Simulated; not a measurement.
Values are calculated unless marked as measured or tabulated.
Eu II, 62 electrons, occupied as [Xe] 4f7 6s1 (the NIST ground configuration). Code: a radial shooting solver on a logarithmic mesh with Libxc functionals. Model: scalar-relativistic Kohn-Sham, exchange-only r2SCAN, spin-polarised, spherical densities, finite nucleus; open shells are filled with parallel spins first (spin-orbit coupling, left out, can overturn this in heavy ions); meta-GGA in the generalised Kohn-Sham scheme; Fermi nuclear charge, rms radius 5.1115 fm.

Local quantities along the radius. ELF = 1/(1 + alpha^2) is the electron localisation function; alpha = (tau - tau_W)/tau_unif compares the Pauli kinetic energy density with that of the uniform gas (summed over spins). tau is taken from the large components.

r (bohr),ELF,alpha
0.002004,0.999,0.02694
0.002716,0.999,0.03036
0.003711,0.999,0.03640
0.005029,0.998,0.04671
0.006815,0.996,0.06571
0.009311,0.989,0.1053
0.01262,0.964,0.1924
0.0171,0.859,0.4059
0.02336,0.547,0.9095
0.03166,0.328,1.430
0.04326,0.459,1.085
0.05863,0.708,0.6416
0.07945,0.705,0.6474
0.1085,0.398,1.229
0.1471,0.425,1.163
0.1994,0.725,0.6152
0.2724,0.592,0.8306
0.3691,0.222,1.872
0.5003,0.662,0.7144
0.6835,0.673,0.6973
0.9263,0.354,1.352
1.255,0.465,1.073
1.715,0.636,0.7572
2.324,0.327,1.435
3.15,0.137,2.515
4.303,0.726,0.6147
5.832,0.944,0.2435
7.904,0.920,0.2958
10.8,0.344,1.382

On this mesh the ELF has minima near r = 0.032, 0.13, 0.37, 1.1, 3.2 bohr, which separate the shells, and maxima near 0.068 (0.75), 0.23 (0.74), 0.59 (0.73), 1.7 (0.64), 6.8 (0.95).

Time and hardware: the run behind this took 0.31 s of wall time on one thread (processor not recorded).
